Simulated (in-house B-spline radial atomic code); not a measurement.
## Ionising Cf⁶⁺ with different functionals

Computed with a radial B-spline atomic code at the basis-set limit: scalar-relativistic (spin-free X2C) Hamiltonian, Fermi nucleus of rms radius 5.84348 fm, spin-polarised at highest spin, spherical fractional occupations for the functionals, the average over the highest-spin determinants for Hartree-Fock. The ionisation energy is the difference of two self-consistent energies, [Rn] 5f6 → [Rn] 5f5, without Breit or QED terms; ε is the level of the shell that loses the electron (its least bound occupied spin orbital). There is no spin-orbit coupling in this Hamiltonian.

Hybrids are left out here: with spherical fractional occupations of an open shell their exact exchange keeps a self-interaction that integer-occupation calculations don't have.

```tsv
method	rung	ΔSCF (eV)	-ε(5f) (eV)
Hartree-Fock	Hartree-Fock	94.27	96.52
LDA VWN5	LDA	96.01	86.44
LDA PW92	LDA	96.00	86.43
LDA exchange-only	LDA	94.26	84.73
PBE	GGA	95.87	86.31
PBEsol	GGA	95.87	86.31
BLYP	GGA	95.51	85.95
RPBE	GGA	95.85	86.28
PW91	GGA	95.93	86.36
BP86	GGA	95.90	86.33
AM05	GGA	95.89	86.31
OLYP	GGA	96.57	86.97
TPSS	meta-GGA	95.86	86.30
SCAN	meta-GGA	95.89	86.37
r2SCAN	meta-GGA	96.37	86.85
M06-L	meta-GGA	96.38	86.86
revTPSS	meta-GGA	95.86	86.30
```

Question: How do they compare with the NIST value?

Answer: NIST lists 91 eV ± 2 (tabulated theory, ground level to ground level). Errors run from +3.26 to +5.57 eV. The correlated functionals all miss on the same side by more than they spread, so the cause is common to them (spin-orbit coupling, Breit-QED terms, multiplet and fine-structure energies, or a listed next ion that isn't the cheapest removal here) and closeness doesn't rank the functionals. Hartree-Fock also lacks correlation.

Timing: 17 timed runs behind this took 0.31 to 3.6 s of wall time each (median 0.34 s), on one thread (processor not recorded).
